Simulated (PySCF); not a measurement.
# Ionisation energy of Pa⁴⁹⁺ by level of theory

Pa⁴⁹⁺ [Kr] 4d6 (5D) → Pa⁵⁰⁺ [Kr] 4d5 (6S), as a difference of total energies. Computed with PySCF 2.14 in an even-tempered Gaussian basis (18 s from 6.4 bohr⁻², ratio 2.5; 14 p from 8.3 bohr⁻², ratio 2.5; 8 d from 8.3 bohr⁻², ratio 2.5; 4 f from 37 bohr⁻², ratio 2.7; 3 g from 56 bohr⁻², ratio 2.7), with the spin-free X2C one-electron Hamiltonian (Gaussian nucleus). The calculations carry no spin-orbit coupling.

```
method  ionisation energy (eV)
   UHF                  2778.9
  TPSS                  2782.4
  PW91                  2783.1
```

Spin-orbit coupling is strong in these open shells (close to jj coupling). The scalar numbers leave it out and a first-order estimate fails, so it can dominate the gap to the real levels.

Breit and QED terms and the two-electron picture change are absent.

For comparison: 2766 ± 4 eV (theoretical estimate listed by NIST; NIST Atomic Spectra Database, ionization energies).
